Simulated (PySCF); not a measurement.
Al(F)3(NH3) (AlF3H3N), SMILES N.[F][Al]([F])[F] (of its parts, which are bonded in the computed structure), neutral, multiplicity 1. Geometry optimised at B3LYP-D3(BJ)/def2-SVP.

Calculation: PySCF 2.14.0 with B3LYP-D3(BJ)/def2-SVP.

Harmonic wavenumbers (cm⁻¹): 128, 136, 136, 239, 239, 292, 494, 639, 640, 688, 927, 927, 1217, 1618, 1618, 3452, 3570, 3570. Rotational constants (GHz): 3.285, 3.285, 3.224; symmetry number 3.

**Question.** Work out the zero-point energy and the ideal-gas rigid-rotor harmonic-oscillator thermochemistry at 298.15 K and 1 atm.

**Answer.** ZPE = ½ Σ hcν = ½ × 20530 cm⁻¹ = 122.80 kJ/mol. H − E(el) = 143.73 kJ/mol. Entropy in J/(mol K): translation 166.31, rotation 102.27, vibration 66.25, total 334.83. G − E(el) = 43.90 kJ/mol. Cp = 101.22 J/(mol K). Modes under 150 cm⁻¹ make the vibrational entropy uncertain.
